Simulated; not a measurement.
Question: Neutral meitnerium, 109 electrons, occupied as [Rn] 5f14 6d7 7s2 (a chosen configuration; the ground configuration is not known). Method: scalar-relativistic Kohn-Sham, OLYP, spin-polarised, spherical densities, finite nucleus; open shells are filled with parallel spins first (spin-orbit coupling, left out, can overturn this in heavy ions); Fermi nuclear charge, rms radius 6.02 fm (estimated from 0.836 A^(1/3) + 0.57 fm); computed with a radial shooting solver on a logarithmic mesh with Libxc functionals. Some entries of the table are withheld. Estimate them.

| orbital | occ. | eigenvalue (eV) | <r> (bohr) |
|---|---|---|---|
| 1s down | 1 | -178447.2 | 0.01033 |
| 1s up | 1 | -178447.2 | 0.01033 |
| 2s up | 1 | -35852.37 | 0.04335 |
| 2s down | 1 | -35852.28 | 0.04335 |
| 2p up | 3 | -27466.12 | 0.04306 |
| 2p down | 3 | -27466.04 | 0.04306 |
| 3s up | 1 | -9532.761 | 0.1129 |
| 3s down | 1 | -9532.723 | 0.1129 |
| 3p up | 3 | -7285.291 | 0.1216 |
| 3p down | 3 | -7285.252 | 0.1216 |
| 3d up | 5 | -5839.234 | 0.1120 |
| 3d down | 5 | -5839.168 | 0.1120 |
| 4s up | 1 | -2675.297 | 0.2409 |
| 4s down | 1 | -2675.224 | 0.2409 |
| 4p up | 3 | -1946.834 | 0.2682 |
| 4p down | 3 | -1946.766 | 0.2682 |
| 4d up | 5 | -1396.049 | 0.2769 |
| 4d down | 5 | -1395.968 | 0.2769 |
| 4f up | 7 | -872.6117 | 0.2637 |
| 4f down | 7 | -872.5342 | 0.2637 |
| 5s up | 1 | -670.0386 | 0.4782 |
| 5s down | 1 | -669.8661 | 0.4782 |
| 5p up | 3 | -429.4986 | 0.5505 |
| 5p down | 3 | -429.3563 | 0.5505 |
| 5d up | 5 | -231.7842 | 0.6245 |
| 5d down | 5 | -231.6536 | 0.6244 |
| 6s up | 1 | -112.5391 | 0.9995 |
| 6s down | 1 | -111.8740 | 0.9958 |
| 6p up | 3 | -51.2749 | (1) |
| 5f up | 7 | -50.4738 | 0.7751 |
| 5f down | 7 | -50.1716 | 0.7721 |
| 6p down | 3 | -49.9016 | (2) |
| 7s up | 1 | -8.3941 | 2.642 |
| 7s down | 1 | -7.0741 | 2.764 |
| 6d up | 5 | -6.5278 | 1.948 |
| 6d down | 2 | -4.7418 | 2.016 |

Answer: 
(1) 6p up <r> (bohr): 1.260
(2) 6p down <r> (bohr): 1.253

Cost: the calculation behind this needed 0.49 s of wall time on one thread (processor not recorded).
